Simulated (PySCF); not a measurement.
# Eu(II) with different ligands

Computed with PySCF 2.14.0, PBE0, def2-SVP on the ligands, density fitting, scalar-relativistic core potentials, no spin-orbit coupling, vacuum. The metal has lcecp-0-SVP with ECP53. Each complex is relaxed within the symmetry of a template of the same shape. Distances are means of the shortest metal–ligand contacts, charges and spins Mulliken's; removal energies are rigid, with the ligand's formal charge and no counterpoise, so too large; for an anion taken off a cation in vacuum most of it is the attraction of opposite charges, and multiply charged cations can part far more cheaply with an electron moved from ligand to metal. lcecp potentials hold a fixed number of 4f electrons in the core, out of states, spins and gaps.

```tsv
complex	point group	M–first ligand (Å)	charge on M (e)	removal of one first-named ligand (eV)	strongest infrared band, degenerate modes summed (cm⁻¹)	unstable modes (below −25 cm⁻¹)
[EuH3(NH3)]−	nearly Cs	2.367	-0.12	3.59	–	not given
[EuF3(NH3)]−	C3v	2.239	0.64	4.69	405	0
[EuI3(H2O)]−	Cs	3.167	0.59	3.03	591	0
```

**Question.** What does the calculation give for [Eu(CH3)3(H2O)]−?

**Answer.** point group: Cs, M–first ligand (Å): 2.728, charge on M (e): 0.64, removal of one first-named ligand (eV): 4.08, unstable modes (below −25 cm⁻¹): 2.
```xyz
16

Eu    0.3281   -0.3281   -0.2243
C     1.2368    1.9177    1.0413
H     2.0159    2.3411    0.3665
H     0.7478    2.8094    1.4909
H     1.8087    1.4744    1.8899
C    -1.9177   -1.2368    1.0413
H    -2.3411   -2.0159    0.3665
H    -1.4744   -1.8087    1.8899
H    -2.8094   -0.7478    1.4909
C     1.8651   -1.8651   -1.8570
H     1.7230   -1.7230   -2.9521
H     2.9583   -1.7144   -1.7024
H     1.7144   -2.9583   -1.7024
O    -1.5083    1.5083   -0.1324
H    -0.7260    1.8345    0.3898
H    -1.8345    0.7260    0.3898
```

Members with unstable modes aren't minima as they stand: saddle points kept by symmetry or, where the modes are soft, flat surfaces and noise. Moved off a saddle point of the template and relaxed again: [EuH3(NH3)]−. One start shape was tried for each, so a minimum needn't be the lowest isomer.

Timing: 15 timed runs behind this (inputs of 7 to 16 atoms) took 1.2 s to 14 min of wall time each (median 47 s), on 2 to 4 threads of various AMD EPYC, Arm Neoverse and Intel Xeon processors. The hosts were shared with other jobs.
